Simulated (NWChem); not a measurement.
# C₂H₉BO; SMILES of its parts B.COC

```xyz
13

B      0.0693    -1.5960     0.0000
H     -0.4466    -2.0071    -1.0345
H     -0.4466    -2.0071     1.0345
H      1.3036    -1.6130     0.0000
C      0.0888     0.6933     1.1996
O     -0.3116     0.0106     0.0000
C      0.0888     0.6933    -1.1996
H      1.1967     0.7115     1.2795
H     -0.3351     0.1205     2.0417
H     -0.3191     1.7233     1.1811
H     -0.3191     1.7233    -1.1811
H      1.1967     0.7115    -1.2795
H     -0.3351     0.1205    -2.0417
```
Atoms are numbered in this order, from 1.

Level: PBE-D3(BJ)/def2-SVP (NWChem), optimised geometry, unscaled harmonic frequencies. 

```tsv
frequency (cm⁻¹)	IR intensity (km/mol)
166	0.7
208	1.4
210	0.7
282	5.7
337	8.2
386	0.4
549	46.4
884	0.2
891	41.7
902	85.6
1049	45.0
1109	2.8
1113	5.4
1116	7.2
1134	84.2
1163	56.8
1166	7.2
1219	0.2
1377	3.6
1394	10.5
1395	11.3
1414	4.1
1424	14.2
1431	16.8
2370	64.0
2456	186.4
2488	184.3
2964	20.4
2970	32.4
3063	31.7
3065	0.1
3129	0.6
3129	1.4
```

```yaml
zero_point_energy: 68.5 kcal/mol
thermal correction to the enthalpy at 298.15 K (with zero-point energy): 73.0 kcal/mol
heat capacity Cv: 21.6 cal/(mol K)
entropy at 298.15 K and 1 atm (symmetry number 1): 74.5 cal/(mol K)
dipole_moment: 4.86 D
```

Rigid rotor and harmonic oscillator.
